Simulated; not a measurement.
Values are calculated unless marked as measured or tabulated.
Species: Cr11+. Configuration: [He] 2s2 2p(1/2: 1, 3/2: 4) 3s2 3p(1/2: 2, 3/2: 0) (not the ground configuration). Code: a radial shooting solver on a logarithmic mesh with Libxc functionals. Model: Dirac Kohn-Sham, PBE, spin-unpolarised, spherical densities, finite nucleus; Fermi nuclear charge, rms radius 3.6452 fm.

Normalised radial functions P(r) = r R(r) (large component), r in bohr:

r          1s1/2    2s1/2   2p3/2
0.004593  0.9813   0.3025  0.0089
0.005138  1.0815   0.3332  0.0110
0.005747  1.1901   0.3665  0.0137
0.006428  1.3073   0.4023  0.0169
0.00719   1.4333   0.4406  0.0210
0.008042  1.5680   0.4815  0.0260
0.008995  1.7112   0.5248  0.0321
0.01006   1.8625   0.5702  0.0396
0.01125   2.0211   0.6174  0.0488
0.01269   2.1978   0.6694  0.0609
0.01419   2.3673   0.7185  0.0748
0.01587   2.5391   0.7672  0.0917
0.01775   2.7105   0.8144  0.1121
0.01986   2.8782   0.8586  0.1367
0.02221   3.0383   0.8981  0.1662
0.02484   3.1862   0.9306  0.2015
0.02779   3.3169   0.9538  0.2433
0.03108   3.4246   0.9649  0.2928
0.03477   3.5036   0.9607  0.3507
0.03889   3.5480   0.9379  0.4181
0.04349   3.5522   0.8930  0.4957
0.04865   3.5114   0.8227  0.5843
0.05441   3.4222   0.7239  0.6842
0.06086   3.2830   0.5940  0.7953
0.06808   3.0944   0.4317  0.9171
0.07614   2.8599   0.2366  1.0480
0.08517   2.5859   0.0108  1.1859
0.09526   2.2818  -0.2420  1.3274
0.1066    1.9595  -0.5150  1.4680
0.1192    1.6328  -0.7990  1.6022
0.1333    1.3155  -1.0820  1.7235
0.1491    1.0209  -1.3498  1.8242
0.1668    0.7599  -1.5868  1.8966
0.1865    0.5399  -1.7772  1.9334
0.2086    0.3642  -1.9070  1.9284
0.2334    0.2319  -1.9655  1.8778
0.261     0.1384  -1.9472  1.7807
0.292     0.0769  -1.8535  1.6400
0.3266    0.0394  -1.6926  1.4625
0.3653    0.0185  -1.4795  1.2585
0.4086    0.0078  -1.2344  1.0412
0.4606    0.0028  -0.9614  0.8098
0.5152    0.0009  -0.7198  0.6094
0.5763    0.0003  -0.5080  0.4350
0.6446    0.0001  -0.3359  0.2927
0.721     0.0000  -0.2066  0.1843
0.8064    0.0000  -0.1172  0.1077
0.902     0.0000  -0.0608  0.0579
1.009     0.0000  -0.0285  0.0284
1.128     0.0000  -0.0120  0.0125
1.262     0.0000  -0.0045  0.0049
1.412     0.0000  -0.0014  0.0017
1.579     0.0000  -0.0004  0.0005
1.766     0.0000  -0.0001  0.0001
1.976     0.0000  0.0000  0.0000
2.21      0.0000  0.0000  0.0000
2.472     0.0000  0.0000  0.0000

1s1/2: eigenvalue -6249.1 eV, 0 radial nodes, <r> = 0.0635 bohr, 90 % of the charge inside 0.113 bohr. 2s1/2: eigenvalue -994.32 eV, 1 radial node at r = 0.0856 bohr, <r> = 0.287 bohr, 90 % of the charge inside 0.443 bohr. 2p3/2: eigenvalue -891.82 eV, 0 radial nodes, <r> = 0.253 bohr, 90 % of the charge inside 0.413 bohr.

The calculation behind this needed 0.08 s of wall time on one thread (processor not recorded).
